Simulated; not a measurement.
Reactions of CH$_{5}$BF$_{2}$Si (`CB[SiH](F)F`).

Program: an electronic-structure code. Geometries: PBE0-D4/def2-TZVP. ΔE: electronic, gas phase. CCSD(T)/CBS adds triple-zeta CCSD(T) − MP2 to the extrapolated MP2 energy (def2 sets, frozen cores). This one scheme is used for every species. Double bonds are as drawn, so ΔE can hold a change between cis and trans. Functionals use def2-TZVPP. For Ge outer-core shells are correlated without core-valence functions, which leaves a few kJ/mol of doubt a bond. Scalar relativity is left out up to krypton. One conformer a species, not always the lowest.

```
                                                                       reaction  ωB97X-V (kJ/mol)  HF/CBS(def2) (kJ/mol)
                                `CB[SiH](F)F` + `OBCF` → `CBCBO` + `F[SiH](F)F`              -293                   -304
`CB[SiH](F)F` + `C[CH2][Al]([OH])[SH]` → `CB[SiH](C)F` + `[OH][Al]([SH])[CH2]F`               204                    217
     `CB[SiH](F)F` + `CO[SiH2][S][GeH3]` → `CO[SiH2]S[SiH](F)F` + `C[BH][GeH3]`               -36                    -27
   `CB[SiH](F)F` + `FC1=CC(F)(F)C1F` → `CB[Si](F)(F)F` + `FC1=C[C@H](F)[C@H]1F`              -207                   -220
                    `CB[SiH](F)F` + `C=C[SiH2]S` → `C=C[SiH2]S[SiH](F)F` + `BC`               -95                    -93
              `CB[SiH](F)F` + `FC/C=C/[SiH3]` → `F[SiH](F)/C=C\[SiH3]` + `CBCF`               -47                    -46
                  `CB[SiH](F)F` + `O[SiH](S)Cl` → `CO[SiH](S)Cl` + `B[SiH](F)F`               107                     93
                                    `CB[SiH](F)F` + CH₃OH → `CBOC` + `F[SiH2]F`              -177                   -189
```

Task: Give the CCSD(T)/CBS values in the same order. (Best estimate.)

Result: Computed: -313, 216, -41, -221, -98, -50, 112, -180 kJ/mol.

Largest T1 diagnostic: 0.012, for `CBOC`.

Wall-clock times of runs on species here (5 to 13 atoms): PBE0-D4/def2-TZVPP single point (25 runs), 0.6 to 6.5 s each on 2 to 8 threads, plus one NVIDIA H100 GPU for 5 of the runs; PBE0-D4/def2-TZVP vibrational analysis (18 runs), 4.1 s to 3.6 min each on 2 to 8 threads, plus one NVIDIA H100 GPU for 2 of the runs. They ran on various AMD EPYC, Arm Neoverse and Intel Xeon processors (where recorded). Some hosts and some GPUs were shared, so the times are rough. The program was a development build.
